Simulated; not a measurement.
W(C6H5OMe)2 (C14H16O2W). Charge 0, multiplicity 1. Geometry PBE-D4/def2-SVP.

```xyz
33

W     0.0654    0.1060   -0.0094
C     0.3017   -0.9469   -2.0942
O     0.9072   -2.1294   -2.4106
C     2.3226   -2.1711   -2.4056
C    -1.0498   -1.0399   -1.6456
C    -1.7943    0.1532   -1.3304
C    -1.1599    1.4254   -1.4736
C     0.2223    1.5156   -1.8010
C     0.9840    0.3169   -2.0686
H     2.6081   -3.2315   -2.5434
H     2.7292   -1.8028   -1.4357
H     2.7659   -1.5748   -3.2352
H    -1.5146   -2.0347   -1.5811
H    -2.8545    0.0837   -1.0443
H    -1.7143    2.3413   -1.2148
H     0.7181    2.4975   -1.8488
H     2.0373    0.4010   -2.3716
C    -0.8110    0.1200    2.1683
O    -2.1103    0.1763    2.5854
C    -2.7892    1.4139    2.4726
C    -0.3168   -1.1790    1.8445
C     1.0548   -1.3539    1.4383
C     1.9083   -0.2105    1.3653
C     1.3882    1.0989    1.5673
C    -0.0001    1.2806    1.9257
H    -3.8491    1.2169    2.7230
H    -2.7235    1.8118    1.4339
H    -2.3948    2.1783    3.1800
H    -0.9947   -2.0392    1.9460
H     1.4508   -2.3629    1.2488
H     2.9523   -0.3317    1.0356
H     2.0392    1.9789    1.4485
H    -0.3786    2.2920    2.1306
```

In the def2 sets W takes a core potential; there is no spin–orbit coupling. Single mean-field runs in def2-TZVP are fitted with def2-universal-jkfit.

Estimate the orbital energies around the gap (eV) with PBE-D4/def2-SVP, PBE-D4/def2-TZVP, revPBE-D4/def2-TZVP, r2SCAN-D4/def2-TZVP, PBE0-D4/def2-SVP.


| orbital | PBE-D4/def2-SVP | PBE-D4/def2-TZVP | revPBE-D4/def2-TZVP | r2SCAN-D4/def2-TZVP | PBE0-D4/def2-SVP |
| --- | --- | --- | --- | --- | --- |
| HOMO−13 | -8.86 | -8.89 | -8.83 | -9.22 | -10.38 |
| HOMO−12 | -8.66 | -8.71 | -8.66 | -9.04 | -10.24 |
| HOMO−11 | -8.66 | -8.69 | -8.63 | -9.02 | -10.22 |
| HOMO−10 | -8.18 | -8.22 | -8.15 | -8.52 | -9.67 |
| HOMO−9 | -7.86 | -7.93 | -7.87 | -8.24 | -9.37 |
| HOMO−8 | -7.70 | -7.81 | -7.75 | -8.11 | -9.26 |
| HOMO−7 | -7.63 | -7.71 | -7.64 | -8.00 | -9.10 |
| HOMO−6 | -7.27 | -7.30 | -7.22 | -7.52 | -8.48 |
| HOMO−5 | -7.01 | -7.06 | -6.98 | -7.29 | -8.22 |
| HOMO−4 | -6.05 | -6.13 | -6.06 | -6.36 | -7.33 |
| HOMO−3 | -5.90 | -5.98 | -5.90 | -6.20 | -7.15 |
| HOMO−2 | -4.16 | -4.21 | -4.12 | -4.26 | -4.95 |
| HOMO−1 | -4.08 | -4.13 | -4.05 | -4.19 | -4.89 |
| HOMO | -2.98 | -3.04 | -2.96 | -3.13 | -4.00 |
| LUMO | -1.30 | -1.37 | -1.27 | -1.22 | -0.56 |
| LUMO+1 | -1.26 | -1.32 | -1.22 | -1.16 | -0.52 |
| LUMO+2 | 0.33 | -0.08 | 0.02 | 0.52 | 1.12 |
| LUMO+3 | 0.69 | 0.41 | 0.52 | 1.04 | 1.51 |
| LUMO+4 | 0.92 | 0.68 | 0.77 | 1.14 | 1.92 |
| LUMO+5 | 1.10 | 0.70 | 0.78 | 1.27 | 1.98 |

Wall-clock times with 33 atoms in the input: PBE-D4/def2-SVP single point, 3.2 s; PBE0-D4/def2-SVP single point, 3.6 s; PBE-D4/def2-TZVP single point, 7 s; r2SCAN-D4/def2-TZVP single point, 14 s; revPBE-D4/def2-TZVP single point, 24 s. They ran on one NVIDIA H100 GPU, with 2 threads of AMD EPYC 7R13. Launch command: `dft run in.yaml --threads 2 --pin off --events-out ev --progress --plain --max-ram 32768MiB --backend cuda --devices 0, --max-vram 18GiB`. Each time covers all that its run computed. The hosts and some GPUs were shared with other jobs. The program was a development build.
